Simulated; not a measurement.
Species: Si38H44 piece of the [110] wire (charge 0, multiplicity 1).

Computed with PBE-D3(BJ)/def2-SVP. No frequencies were computed at this level.

Input:
```yaml
crystal:
  periodic: [false, false, false]
  atoms:
    - { symbol: Si, position_ang: [2.018672, -0.728324, -0.654195] }
    - { symbol: Si, position_ang: [0.651187, -2.042245, 0.663368] }
    - { symbol: Si, position_ang: [0.680761, 0.671391, -2.026916] }
    - { symbol: Si, position_ang: [3.401339, -2.06148, -2.059378] }
    - { symbol: Si, position_ang: [3.382285, 0.667574, 0.697818] }
    - { symbol: Si, position_ang: [-0.662777, -3.404121, -0.681625] }
    - { symbol: Si, position_ang: [-0.654468, -0.643217, -3.359032] }
    - { symbol: Si, position_ang: [-0.670277, -0.655188, 2.038065] }
    - { symbol: Si, position_ang: [-0.724005, 2.036097, -0.704828] }
    - { symbol: Si, position_ang: [2.079103, -3.429436, -3.379029] }
    - { symbol: Si, position_ang: [2.025498, -3.377732, 2.011242] }
    - { symbol: Si, position_ang: [2.02165, 2.036972, -3.395124] }
    - { symbol: Si, position_ang: [2.029868, 2.056353, 2.018829] }
    - { symbol: Si, position_ang: [4.743395, -0.677121, 2.011502] }
    - { symbol: Si, position_ang: [4.747543, 2.047793, -0.7053] }
    - { symbol: Si, position_ang: [-2.009409, -2.018832, -2.062577] }
    - { symbol: Si, position_ang: [-2.042989, 0.681633, 0.657993] }
    - { symbol: Si, position_ang: [0.703016, -4.765478, -2.021482] }
    - { symbol: Si, position_ang: [0.698028, -2.041398, -4.764655] }
    - { symbol: Si, position_ang: [0.676483, 0.655017, 3.413758] }
    - { symbol: Si, position_ang: [0.665847, 3.378159, 0.714123] }
    - { symbol: Si, position_ang: [3.424598, -2.071486, 3.383527] }
    - { symbol: Si, position_ang: [3.377678, 3.398804, -2.067726] }
    - { symbol: Si, position_ang: [-3.371991, -0.638489, -0.646356] }
    - { symbol: Si, position_ang: [2.014976, -0.687831, 4.749745] }
    - { symbol: Si, position_ang: [2.059076, 4.788776, -0.669126] }
    - { symbol: Si, position_ang: [-2.005358, -4.715785, 0.673139] }
    - { symbol: Si, position_ang: [-2.060937, -2.036834, 3.394291] }
    - { symbol: Si, position_ang: [-2.076165, 0.689154, -4.748999] }
    - { symbol: Si, position_ang: [-2.007419, 3.358315, -2.051015] }
    - { symbol: Si, position_ang: [-3.408336, -3.407994, 2.038711] }
    - { symbol: Si, position_ang: [-3.41102, 2.04954, -3.38915] }
    - { symbol: Si, position_ang: [-3.352668, 2.049704, 2.034822] }
    - { symbol: Si, position_ang: [-0.651618, 2.01439, 4.743362] }
    - { symbol: Si, position_ang: [-0.679555, 4.768772, 2.007237] }
    - { symbol: Si, position_ang: [-4.750331, -2.03172, 0.700369] }
    - { symbol: Si, position_ang: [-4.752202, 0.674552, -2.029817] }
    - { symbol: Si, position_ang: [-2.030219, 3.369494, 3.396213] }
    - { symbol: H, position_ang: [4.258909, -2.870737, -1.184651] }
    - { symbol: H, position_ang: [4.2163, -1.192948, -2.898661] }
    - { symbol: H, position_ang: [2.88605, -4.240363, -4.231452] }
    - { symbol: H, position_ang: [2.856895, -4.225015, 1.206974] }
    - { symbol: H, position_ang: [1.180805, -4.214331, 2.909144] }
    - { symbol: H, position_ang: [2.877138, 1.164244, -4.282344] }
    - { symbol: H, position_ang: [1.217885, 2.890364, -4.21348] }
    - { symbol: H, position_ang: [2.865456, 2.886192, 2.877195] }
    - { symbol: H, position_ang: [5.566162, 0.16542, 2.902358] }
    - { symbol: H, position_ang: [5.580035, -1.552567, 1.177468] }
    - { symbol: H, position_ang: [5.629302, 2.930074, 0.188905] }
    - { symbol: H, position_ang: [5.590321, 1.19381, -1.504418] }
    - { symbol: H, position_ang: [-2.863696, -2.863908, -2.880637] }
    - { symbol: H, position_ang: [-0.190289, -5.584916, -2.870361] }
    - { symbol: H, position_ang: [1.51052, -5.611255, -1.189217] }
    - { symbol: H, position_ang: [-0.151699, -2.866383, -5.546693] }
    - { symbol: H, position_ang: [1.507199, -1.192203, -5.578211] }
    - { symbol: H, position_ang: [4.195226, -2.915042, 4.218759] }
    - { symbol: H, position_ang: [4.229595, 4.230421, -2.859808] }
    - { symbol: H, position_ang: [2.878541, 0.173447, 5.62276] }
    - { symbol: H, position_ang: [1.175632, -1.506015, 5.57957] }
    - { symbol: H, position_ang: [2.877156, 5.587525, 0.154499] }
    - { symbol: H, position_ang: [1.171561, 5.60409, -1.496991] }
    - { symbol: H, position_ang: [-2.914801, -5.61854, -0.151396] }
    - { symbol: H, position_ang: [-1.173361, -5.588976, 1.502398] }
    - { symbol: H, position_ang: [-2.894247, -1.220027, 4.244791] }
    - { symbol: H, position_ang: [-1.195833, -2.910181, 4.239049] }
    - { symbol: H, position_ang: [-2.869665, -0.172848, -5.592154] }
    - { symbol: H, position_ang: [-1.172289, 1.538326, -5.587528] }
    - { symbol: H, position_ang: [-2.865833, 4.212631, -1.178476] }
    - { symbol: H, position_ang: [-1.176986, 4.211553, -2.902926] }
    - { symbol: H, position_ang: [-4.255717, -4.255889, 2.904244] }
    - { symbol: H, position_ang: [-4.224065, 2.868398, -4.256437] }
    - { symbol: H, position_ang: [-4.250424, 2.926352, 1.190596] }
    - { symbol: H, position_ang: [-4.201835, 1.196188, 2.894704] }
    - { symbol: H, position_ang: [0.181795, 2.863624, 5.644828] }
    - { symbol: H, position_ang: [-1.490926, 1.158856, 5.588476] }
    - { symbol: H, position_ang: [0.152238, 5.590936, 2.869835] }
    - { symbol: H, position_ang: [-1.503683, 5.599528, 1.165179] }
    - { symbol: H, position_ang: [-5.623804, -2.894944, -0.160706] }
    - { symbol: H, position_ang: [-5.585595, -1.212161, 1.537826] }
    - { symbol: H, position_ang: [-5.580961, -0.143081, -2.895407] }
    - { symbol: H, position_ang: [-5.589593, 1.501465, -1.177545] }
    - { symbol: H, position_ang: [-2.896642, 4.241401, 4.236114] }
basis:
  gaussian: { orbitals: def2-svp }
hamiltonian:
  xc: pbe
  dispersion: d3bj
relax:
  max_steps: 150
  f_tol: 0.02
scf:
  lower_state_search: "off"
```

Output:

```
Functional definition: PBE
these checks for a lower state are left out or cut short: stability, starts, cluster_reference, orbital_swaps, neighbouring_geometries, increment
10000 factors; their error is unknown
mean field evaluation 1: about -299823.7113 eV, gradient 4.4e1 eV
mean field evaluation 2: about -299826.5825 eV, gradient 4.1e1 eV
mean field evaluation 4: about -299832.4130 eV, gradient 4.8e0 eV
mean field evaluation 8: about -299832.5257 eV, gradient 1.1e0 eV
mean field evaluation 16: about -299831.3761 eV, gradient 6.7e-3 eV
mean field -299831.37610288 eV, -11018.5998387749 hartree, gradient 5.9e-6 eV, S^2 0.000000; 0 other end points of the search recorded, 0 dependent functions left out
reference -299831.37621265 eV, -11018.5998428085 hartree; 288, 288 occupied and 616, 616 virtual orbitals, 10000 factors
relax step   1: F+E_penalty+E_count = -299838.47725412 eV  Δ(F+E_penalty+E_count) = +0.000e0 eV  max|allowed force component| = 2.469e0 eV/Å  Δτ_max = 0.0000 Å  (24 SCF iters, accepted)
these checks for a lower state are left out or cut short: stability, starts, cluster_reference, orbital_swaps, neighbouring_geometries, increment
10000 factors; their error is unknown
mean field evaluation 32: about -299832.8075 eV, gradient 2.5e-3 eV
mean field -299832.80751502 eV, -11018.6524422007 hartree, gradient 6.1e-6 eV, S^2 0.000000; 0 other end points of the search recorded, 0 dependent functions left out
reference -299832.80762540 eV, -11018.6524462570 hartree; 288, 288 occupied and 616, 616 virtual orbitals, 10000 factors
relax step   2: F+E_penalty+E_count = -299839.88879118 eV  Δ(F+E_penalty+E_count) = -1.412e0 eV  max|allowed force component| = 7.208e-1 eV/Å  Δτ_max = 0.1225 Å  (22 SCF iters, accepted)
these checks for a lower state are left out or cut short: stability, starts, cluster_reference, orbital_swaps, neighbouring_geometries, increment
10000 factors; their error is unknown
mean field -299833.00083572 eV, -11018.6595466053 hartree, gradient 3.7e-6 eV, S^2 0.000000; 0 other end points of the search recorded, 0 dependent functions left out
reference -299833.00094631 eV, -11018.6595506696 hartree; 288, 288 occupied and 616, 616 virtual orbitals, 10000 factors
relax step   3: F+E_penalty+E_count = -299840.07112012 eV  Δ(F+E_penalty+E_count) = -1.823e-1 eV  max|allowed force component| = 1.858e-2 eV/Å  Δτ_max = 0.0644 Å  (22 SCF iters, accepted)
Total energy: -299840.07123072 eV, -11018.9193788290 hartree
Atom 0 at     2.035942    -0.673656    -0.664107 Å, force     0.000066     0.006825    -0.003758 eV/Å
Atom 1 at     0.664750    -2.036207     0.671703 Å, force     0.010182    -0.004919     0.003937 eV/Å
Atom 2 at     0.671916     0.668726    -2.028820 Å, force    -0.002810    -0.009212    -0.009816 eV/Å
Atom 3 at     3.414121    -2.015505    -2.017146 Å, force     0.008189    -0.005966    -0.005403 eV/Å
Atom 4 at     3.400466     0.682580     0.688724 Å, force     0.006791     0.004430     0.003205 eV/Å
Atom 5 at    -0.686696    -3.401033    -0.685340 Å, force    -0.015814    -0.006021    -0.005728 eV/Å
Atom 6 at    -0.684298    -0.685692    -3.392928 Å, force    -0.001210    -0.004677    -0.006067 eV/Å
Atom 7 at    -0.673390    -0.667876     2.036221 Å, force     0.002426    -0.007123     0.002955 eV/Å
Atom 8 at    -0.667922     2.036217    -0.665005 Å, force     0.002023     0.007730    -0.007096 eV/Å
Atom 9 at     2.074497    -3.390798    -3.381321 Å, force     0.000828     0.004925    -0.002692 eV/Å
Atom 10 at     2.013637    -3.410919     2.021750 Å, force     0.005475    -0.005740     0.014130 eV/Å
Atom 11 at     2.018251     2.014268    -3.410604 Å, force     0.001100     0.001719    -0.005785 eV/Å
Atom 12 at     2.048397     2.043421     2.049634 Å, force    -0.007422    -0.003218     0.000332 eV/Å
Atom 13 at     4.749292    -0.697726     2.035779 Å, force    -0.001982    -0.008343     0.007226 eV/Å
Atom 14 at     4.746079     2.025256    -0.699419 Å, force     0.001207     0.005858    -0.008813 eV/Å
Atom 15 at    -2.048686    -2.045831    -2.043165 Å, force     0.011698     0.007802     0.002576 eV/Å
Atom 16 at    -2.037995     0.672963     0.671915 Å, force     0.000252    -0.002733    -0.000990 eV/Å
Atom 17 at     0.698795    -4.746488    -2.030953 Å, force     0.000542    -0.007074    -0.003357 eV/Å
Atom 18 at     0.699947    -2.036517    -4.736065 Å, force     0.003598    -0.002652     0.000099 eV/Å
Atom 19 at     0.683856     0.683830     3.401094 Å, force     0.008157     0.007510     0.011196 eV/Å
Atom 20 at     0.690080     3.398854     0.688966 Å, force     0.003849     0.005376     0.002209 eV/Å
Atom 21 at     3.389784    -2.070316     3.385701 Å, force    -0.005984    -0.003567     0.000122 eV/Å
Atom 22 at     3.392266     3.380958    -2.073082 Å, force    -0.000945    -0.003821     0.003984 eV/Å
Atom 23 at    -3.400515    -0.684504    -0.681617 Å, force    -0.008670    -0.008974    -0.008731 eV/Å
Atom 24 at     2.029515    -0.704813     4.743980 Å, force     0.008120    -0.010006     0.000486 eV/Å
Atom 25 at     2.037104     4.738569    -0.702470 Å, force     0.001138     0.000152    -0.009594 eV/Å
Atom 26 at    -2.032542    -4.748269     0.698418 Å, force    -0.001383    -0.000840     0.010072 eV/Å
Atom 27 at    -2.021470    -2.021259     3.408189 Å, force    -0.006862    -0.014058     0.009277 eV/Å
Atom 28 at    -2.028471     0.701451    -4.738897 Å, force    -0.002972     0.001744    -0.006291 eV/Å
Atom 29 at    -2.012881     3.411940    -2.018567 Å, force    -0.008089     0.004839    -0.009654 eV/Å
Atom 30 at    -3.390512    -3.392582     2.067351 Å, force     0.005147     0.005204     0.004397 eV/Å
Atom 31 at    -3.386734     2.070820    -3.383628 Å, force     0.005542     0.005002     0.000207 eV/Å
Atom 32 at    -3.411541     2.021160     2.023144 Å, force    -0.008576     0.000485     0.018583 eV/Å
Atom 33 at    -0.702847     2.027880     4.748554 Å, force    -0.003785    -0.004038    -0.002603 eV/Å
Atom 34 at    -0.696535     4.743868     2.034822 Å, force    -0.005001     0.005510     0.011295 eV/Å
Atom 35 at    -4.747456    -2.035433     0.698338 Å, force    -0.002002     0.000893     0.005663 eV/Å
Atom 36 at    -4.744578     0.700440    -2.029455 Å, force    -0.005994     0.004153    -0.007513 eV/Å
Atom 37 at    -2.067910     3.389097     3.391915 Å, force    -0.003064    -0.001086    -0.007703 eV/Å
Atom 38 at     4.313818    -2.857705    -1.145978 Å, force    -0.008508     0.001973     0.002755 eV/Å
Atom 39 at     4.287621    -1.128983    -2.870996 Å, force    -0.004920    -0.002839     0.000817 eV/Å
Atom 40 at     2.950762    -4.260806    -4.254753 Å, force     0.001156    -0.001252    -0.001010 eV/Å
Atom 41 at     2.854185    -4.309080     1.147529 Å, force     0.000722     0.009319    -0.003987 eV/Å
Atom 42 at     1.135726    -4.286477     2.881852 Å, force    -0.003191     0.000618    -0.001869 eV/Å
Atom 43 at     2.864586     1.137176    -4.300402 Å, force    -0.004354    -0.003977     0.005094 eV/Å
Atom 44 at     1.135769     2.862904    -4.292973 Å, force     0.003903     0.001427     0.004613 eV/Å
Atom 45 at     2.924122     2.913257     2.923851 Å, force    -0.003862     0.000972     0.000088 eV/Å
Atom 46 at     5.629816     0.164584     2.907145 Å, force    -0.003363     0.001825     0.000499 eV/Å
Atom 47 at     5.640758    -1.545334     1.162122 Å, force    -0.003549    -0.000916    -0.004985 eV/Å
Atom 48 at     5.631351     2.893296     0.161174 Å, force    -0.000359     0.003438     0.001297 eV/Å
Atom 49 at     5.632844     1.146236    -1.546842 Å, force    -0.004755    -0.001759     0.001106 eV/Å
Atom 50 at    -2.923255    -2.915194    -2.918858 Å, force     0.000634    -0.001215     0.001850 eV/Å
Atom 51 at    -0.165326    -5.622989    -2.904723 Å, force     0.000692     0.001482    -0.001436 eV/Å
Atom 52 at     1.539078    -5.642391    -1.154577 Å, force     0.003090     0.006379     0.001751 eV/Å
Atom 53 at    -0.163616    -2.907521    -5.615390 Å, force    -0.002439    -0.001641    -0.002739 eV/Å
Atom 54 at     1.549816    -1.164868    -5.627386 Å, force    -0.001552     0.005173     0.001230 eV/Å
Atom 55 at     4.258817    -2.948794     4.257411 Å, force     0.002745    -0.005418     0.004903 eV/Å
Atom 56 at     4.265921     4.248337    -2.951712 Å, force    -0.001615     0.006576     0.001658 eV/Å
Atom 57 at     2.894392     0.153229     5.635103 Å, force    -0.001428     0.000862    -0.001663 eV/Å
Atom 58 at     1.152671    -1.561981     5.623665 Å, force    -0.001070     0.004397    -0.002861 eV/Å
Atom 59 at     2.907082     5.625602     0.153774 Å, force     0.000863     0.005424     0.005496 eV/Å
Atom 60 at     1.158944     5.620667    -1.555521 Å, force    -0.001050     0.000928     0.003608 eV/Å
Atom 61 at    -2.898567    -5.637041    -0.160543 Å, force    -0.000932     0.002461    -0.004745 eV/Å
Atom 62 at    -1.155356    -5.631514     1.551314 Å, force     0.002211     0.003160    -0.000276 eV/Å
Atom 63 at    -2.871053    -1.148570     4.299013 Å, force    -0.000720     0.003117    -0.004520 eV/Å
Atom 64 at    -1.141673    -2.872869     4.290315 Å, force     0.000875     0.002232    -0.002831 eV/Å
Atom 65 at    -2.891489    -0.159558    -5.628719 Å, force    -0.004007     0.000220     0.001230 eV/Å
Atom 66 at    -1.150345     1.554641    -5.620634 Å, force     0.003694     0.000143     0.000520 eV/Å
Atom 67 at    -2.861995     4.305064    -1.147549 Å, force     0.004875    -0.004656     0.006590 eV/Å
Atom 68 at    -1.134051     4.291622    -2.874010 Å, force     0.000245    -0.005765     0.005216 eV/Å
Atom 69 at    -4.258321    -4.266550     2.945396 Å, force    -0.003395     0.003340     0.001550 eV/Å
Atom 70 at    -4.256395     2.951320    -4.253413 Å, force    -0.000204    -0.003400    -0.002916 eV/Å
Atom 71 at    -4.305383     2.868810     1.151492 Å, force     0.008692     0.000104    -0.003961 eV/Å
Atom 72 at    -4.291072     1.141116     2.877460 Å, force     0.002975    -0.002035    -0.004548 eV/Å
Atom 73 at     0.157055     2.887521     5.642718 Å, force    -0.001584     0.003846    -0.002787 eV/Å
Atom 74 at    -1.560555     1.148422     5.625189 Å, force     0.005436    -0.001166    -0.003161 eV/Å
Atom 75 at     0.162105     5.629556     2.904596 Å, force     0.002109     0.000814    -0.003129 eV/Å
Atom 76 at    -1.549191     5.628544     1.158897 Å, force     0.003529    -0.001630    -0.003408 eV/Å
Atom 77 at    -5.632436    -2.899431    -0.167039 Å, force     0.004788    -0.000055     0.000297 eV/Å
Atom 78 at    -5.634059    -1.160129     1.549526 Å, force     0.001671     0.000997     0.002160 eV/Å
Atom 79 at    -5.626490    -0.161705    -2.899629 Å, force     0.000360     0.000268    -0.000707 eV/Å
Atom 80 at    -5.634383     1.551033    -1.156511 Å, force     0.005506    -0.003257     0.003622 eV/Å
Atom 81 at    -2.945913     4.259973     4.262965 Å, force     0.002323     0.003396    -0.000764 eV/Å
Dipole moment:     0.001726     0.003446     0.001806 e Å
Checks for a lower state left out: stability, starts, cluster_reference, orbital_swaps, neighbouring_geometries, increment
```

Cost: about 13 core-minutes (a rough figure).
